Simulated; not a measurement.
System: AlHBr₂, charge 0, singlet. AlHBr2 (SMILES [Br][AlH][Br]).
B3LYP-D3(BJ)/def2-TZVP minimum from the program:
```
Al
H 1 1.5591
Br 1 2.2509 2 120.73
Br 1 2.2509 2 120.73 3 180.00
```
Charge 0, spin multiplicity 1.

Total energies in def2-SVP, 18 correlated electrons, 33 frozen orbitals. Radicals and triplets start from unrestricted determinants; spin-orbit coupling is neglected. Correlated methods leave the cores frozen (noble-gas shells, and filled d and f shells in the p block). No relativity. Spin-orbit terms, left out, reach several kcal/mol for Br and I, and more for heavier atoms.

| method | program | energy (Eh) | minus CCSDT(Q) (mEh) |
|---|---|---|---|
| HF | unnamed code | -5386.76833 | 333.25 |
| MP2 | unnamed code | -5387.06306 | 38.53 |
| CCSD | unnamed code | -5387.09279 | 8.79 |
| CCSD(T) | unnamed code | -5387.10033 | 1.26 |
| CCSDT(Q) | unnamed code | -5387.10158 | 0.00 |

Rough core times of the program's runs on a shared machine: CCSD(T) under 20 s, CCSDT(Q) 2 min.
